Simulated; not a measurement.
Reactions of `[SiH3][GeH2][CH2]S`.

Gas-phase electronic energies from the program, PBE0-D4/def2-TZVP geometries. CBS: MP2 limit from def2 TZ/QZ plus the TZ coupled-cluster correction, frozen cores. This one scheme is used for every species, atoms too. DFT in def2-TZVPP. Open shells (•) are unrestricted, without spin–orbit coupling. Spin–orbit coupling would lower the free atoms: a little for C, S, Si; clearly for Ge. For Ga, Ge outer-core shells are correlated without core-valence functions, so the limit isn't a true one: a few kJ/mol of doubt a bond, and 10 to 20 or more in all where bonds break to atoms. Scalar relativity is left out up to krypton. Each species was taken in one conformer, which may not be the lowest.

| reaction | ωB97M-V (eV) |
| --- | --- |
| `[SiH3][GeH2][CH2]S` + HCl → `S[CH2][GeH2][Cl]` + SiH₄ | -0.69 |
| `[SiH3][GeH2][CH2]S` → `[GeH2]` + `[SiH3]CS` | 1.71 |
| `[SiH3][GeH2][CH2]S` + `C1[SiH2]S1` → `[SiH3][SiH]1CS1` + `S[CH2][GeH3]` | 0.14 |
| `[SiH3][GeH2][CH2]S` + `C[SiH](O)S` → `C[SiH](S)O[SiH3]` + `S[CH2][GeH3]` | -0.87 |
| `[SiH3][GeH2][CH2]S` → C• + Ge• + 8 H• + S• + Si• | 37.66 |
| `[SiH3][GeH2][CH2]S` → `CS[SiH2][GeH3]` | -0.74 |
| `[SiH3][GeH2][CH2]S` → `C[S][GeH2][SiH3]` | -0.62 |
| `[SiH3][GeH2][CH2]S` + `[CH3][GaH][F]` → `S[CH2][GeH3]` + `[CH3][Ga]([F])[SiH3]` | 0.01 |
| `[SiH3][GeH2][CH2]S` + `OBF` → `FBOCS` + `[SiH3][GeH3]` | 0.69 |
| `[SiH3][GeH2][CH2]S` + H₂O → `O[CH2][GeH2][SiH3]` + H₂S | 0.56 |

(1) Give the CCSD(T)/CBS values in the same order. (Best estimate.)

Largest T1 diagnostic: 0.014, for `[CH3][Ga]([F])[SiH3]`.

Answers

(1) The program gave: -0.63, 1.86, 0.11, -0.86, 37.79, -0.72, -0.61, -0.01, 0.77, 0.64 eV.

Wall times of runs on species here (2 to 13 atoms): PBE0-D4/def2-TZVPP single point (21 runs), 0.2 to 6.5 s each; wB97M-V/def2-TZVPP single point (21 runs), 0.55 to 23 s each; PBE0-D4/def2-TZVP relaxation (21 runs), 0.6 s to 6.5 min each; PBE0-D4/def2-TZVP vibrational analysis (18 runs), 0.8 s to 5.4 min each. They ran on 2 to 4 threads of various AMD EPYC, Arm Neoverse and Intel Xeon processors (where recorded). Some hosts were shared, and the program was a development build.
